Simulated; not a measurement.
The numbers below are computed, except where a source is named.
Question: Ionisation of Bk, [Rn] 5f9 7s2, to Bk+, [Rn] 5f9 7s1, under several functionals. Non-relativistic Kohn-Sham, spin-polarised, spherical densities, point nucleus; open shells are filled with parallel spins first (spin-orbit coupling, left out, can overturn this in heavy ions); a radial shooting solver on a logarithmic mesh with Libxc functionals. The NIST Atomic Spectra Database gives 6.198 eV (measured). Rank these functionals by the error of their Delta-SCF ionisation energy: exchange-only B88; exchange-only LDA; TASK exchange with Perdew-Wang LDA correlation; AM05; B86b exchange with PBE correlation; LDA (Slater exchange, Perdew-Wang correlation); revPBE; LDA (Slater exchange, VWN5 correlation); BP86; LDA (Slater exchange, Perdew-Zunger correlation); RPBE; PBE.

Answer: From best to worst: LDA (Slater exchange, Perdew-Zunger correlation) 5.397 eV (-0.801); LDA (Slater exchange, Perdew-Wang correlation) 5.382 eV (-0.816); LDA (Slater exchange, VWN5 correlation) 5.376 eV (-0.822); BP86 5.329 eV (-0.869); B86b exchange with PBE correlation 5.201 eV (-0.997); PBE 5.200 eV (-0.998); RPBE 5.174 eV (-1.024); revPBE 5.134 eV (-1.064); AM05 5.114 eV (-1.084); TASK exchange with Perdew-Wang LDA correlation 4.538 eV (-1.659); exchange-only B88 4.487 eV (-1.711); exchange-only LDA 4.378 eV (-1.820). Relativity is left out here, which matters for elements this heavy. Open shells are spherical and high-spin; term and fine-structure splittings are not resolved.

Run times: 24 timed runs behind this took 0.29 to 0.33 s of wall time each (median 0.3 s), on one thread (processor not recorded).
